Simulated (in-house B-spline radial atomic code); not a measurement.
RPA and G0W0 for the polonium ion Po⁺, [Xe] 4f14 5d10 6s2 6p3, highest spin, as one setting changes: the highest l of the empty states. Start: PBE. A dash marks a level of low quasi-particle weight. Computed with an all-electron radial atomic-structure program (B-spline basis): all electrons, scalar-relativistic (spin-free one-electron X2C), finite nucleus, each spin shell either full or empty, empty states to the listed l with an (l + 1/2)⁻⁴ tail; G0W0 by contour deformation at full frequency.

Without the two-electron picture change, the correlation of inner shells comes somewhat too large for so heavy an element.

Spin-orbit coupling, left out, splits p levels strongly here.

| highest l of the empty states | RPA summed (Eh) | RPA extrapolated (Eh) | G0W0 level (eV) |
| --- | --- | --- | --- |
| 5 | -6.4054 | -7.5218 | 6p up -18.130 |
| 6 | -6.8148 | -7.518 | 6p up -18.130 |
| 7 | ? | ? | ? |
| 8 | -7.1638 | -7.4641 | 6p up -18.118 |
| 9 | ? | ? | ? |
| 10 | -7.2851 | -7.4258 | 6p up -18.113 |
| 11 | -7.3149 | -7.415 | 6p up -18.112 |

Task: What belongs in the row for 9?

Result: RPA summed (Eh): -7.2387; RPA extrapolated (Eh): -7.4412; G0W0 level (eV): 6p up -18.115.

Task: What belongs in the row for 7?

Result: RPA summed (Eh): -7.0372; RPA extrapolated (Eh): -7.4917; G0W0 level (eV): 6p up -18.122.

Run times: 7 timed runs behind this took 11 to 23 s of wall time each (median 16 s), on one thread (processor not recorded).
